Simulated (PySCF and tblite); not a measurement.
Computed ¹H and ¹³C shifts (ppm) of 5 molecules with 2 carbons each, averaged over conformers at 298.15 K: GIAO PBE0/pcSseg-1 on PBE0-D3(BJ)/def2-SVP geometries, unscaled, against TMS (¹H), TMS (¹³C) at the same level; H on other atoms than carbon is left out (PySCF, tblite).

P. ¹H: 2.00 (3H) ¹³C: 173.4 (1C), 20.1 (1C)
Q. ¹H: 4.41 (2H), 3.46 (2H) ¹³C: 83.6 (1C), 47.6 (1C)
R. ¹H: 2.32 (2H), 1.21 (3H) ¹³C: 25.2 (1C), 21.2 (1C)
S. ¹H: 5.97 (1H), 4.21 (1H), 4.07 (1H) ¹³C: 111.1 (1C), 74.3 (1C)
T. ¹H: 5.79 (1H) ¹³C: 167.6 (1C), 109.9 (1C)

The molecules:
1. C₂H₂F₂O₂, SMILES O=C(O)C(F)F
2. C₂H₄BFO₂, SMILES F[C@@H]1COBO1
3. C₂H₄ClF, SMILES FCCCl
4. C₂H₄O₂, SMILES CC(=O)O
5. C2H6S, SMILES CCS

Problem. Which spectrum belongs to which molecule?

Solution. P is 4; Q is 3; R is 5; S is 2; T is 1.

Assigned:
1. [O:1]=[C:2]([OH:3])[CH:4]([F:5])[F:6]: ¹³C: 167.6 (C2), 109.9 (C4) ppm.
2. [F:1][C@@H:2]1[CH2:3][O:4][BH:5][O:6]1: ¹³C: 111.1 (C2), 74.3 (C3) ppm.
3. [F:1][CH2:2][CH2:3][Cl:4]: ¹³C: 83.6 (C2), 47.6 (C3) ppm.
4. [CH3:1][C:2](=[O:3])[OH:4]: ¹³C: 173.4 (C2), 20.1 (C1) ppm.
5. [CH3:1][CH2:2][SH:3]: ¹³C: 25.2 (C2), 21.2 (C1) ppm.

Unscaled shifts at such levels can be off by 15 ppm or more for ¹³C and 0.8 ppm for ¹H.

For scale, the study of O=C(O)C(F)F took 28 s on 1 thread of Intel Xeon Platinum 8488C, on a host shared with other jobs (rough), launched as `OMP_NUM_THREADS=1 python ens_run.py task.json out`.
